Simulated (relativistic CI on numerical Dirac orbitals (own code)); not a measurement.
Method of calculation: Dirac-Coulomb-Breit CI, KLI orbitals optimised for each configuration, a model potential for QED, unscaled Slater integrals (own radial code, finite nucleus).

Configurations in the expansion (outside the closed core [Ne]): 3s2 3p6 3d3, 3s2 3p5 3d4, 3s 3p6 3d4, 3s2 3p6 3d2 4s, 3s2 3p6 3d2 4p, 3s2 3p6 3d2 4d, 3s2 3p5 3d3 4s, 3s2 3p6 3d2 4f, 3s2 3p5 3d3 4p, 3s 3p6 3d3 4s, 3s2 3p6 3d 4s 4p, 3p6 3d4 4p, 3s 3p6 3d3 4p, 3s2 3p6 3d2 5s, 3s2 3p6 3d2 5p, 3s2 3p6 3d 4p 4d, 3s2 3p6 3d2 5d, 3s2 3p6 3d2 5f, 3s2 3p6 3d2 5g, 3s 3p6 3d2 4s 4p, 3s2 3p6 3d2 6s, 3p6 3d5, 3p5 3d6, 3p5 3d5 4s, 3s2 3p6 3d 4s2, 3s2 3p6 4s2 4p, 3s2 3p6 4s2 4d, 3p6 3d4 4s, 3p5 3d4 4s2, 3s2 3p6 3d 4s 4d, 3s2 3p6 4s 4p 4d, 3s2 3p6 4s 4d2, 3s2 3p5 3d 4s2 4d, 3s2 3p6 3d 4p2, 3s2 3p6 4s 4p2, 3s2 3p6 4p3, 3s2 3p6 4p2 4d, 3s2 3p5 3d 4s 4p2, 3s2 3p6 3d 4d2, 3s2 3p6 4p 4d2, 3s2 3p6 4d3, 3s2 3p5 3d 4s 4d2, 3s 3p6 3d2 4s2, 3s 3p6 3d 4s2 4p, 3s 3p6 3d 4s2 4d. Double excitations out of closed p, d and f shells are left out; levels of such configurations are missing from the list, as are those of other unlisted configurations, and high levels can miss mixing partners. These lack a partner that the ground configuration has and come out too high: 3s2 3p5 3d3 4p.

At this charge energies of transitions that change n are usually good to better than 1 %, and those within a shell (Δn = 0) to a few per cent.

Outline of the computed level scheme of Ra LXVIII. Lowest level of each configuration: 3s2 3p6 3d3 2D_3/2 at 0.000 eV; 3s2 3p5 3d4 4D°_3/2 at 362.979 eV.

Some strong electric-dipole decays among the lowest 45 levels: 3s2 3p5 3d4 2D°_3/2 → 3s2 3p6 3d3 2D_3/2 (3.3e+12 s⁻¹); 3s2 3p5 3d4 2F°_5/2 → 3s2 3p6 3d3 2D_3/2 (2.8e+12 s⁻¹); 3s2 3p5 3d4 4D°_1/2 → 3s2 3p6 3d3 2D_3/2 (2.4e+12 s⁻¹); 3s2 3p5 3d4 4F°_7/2 → 3s2 3p6 3d3 4F_5/2 (5.4e+10 s⁻¹); 3s2 3p5 3d4 4D°_3/2 → 3s2 3p6 3d3 2D_3/2 (2.2e+10 s⁻¹); 3s2 3p5 3d4 6D°_7/2 → 3s2 3p6 3d3 4F_5/2 (2.1e+10 s⁻¹); 3s2 3p5 3d4 4F°_9/2 → 3s2 3p6 3d3 2H_9/2 (1.6e+10 s⁻¹); 3s2 3p5 3d4 4D°_5/2 → 3s2 3p6 3d3 4F_5/2 (1.6e+10 s⁻¹).

LS names give the leading component of a level, which can be under half, so a name can repeat, a term be missing and a line seem to break the LS rules.

The calculation behind this took 3.7 s of wall time on one thread of Intel Xeon 6975P-C (Granite Rapids). The host was shared with other jobs.
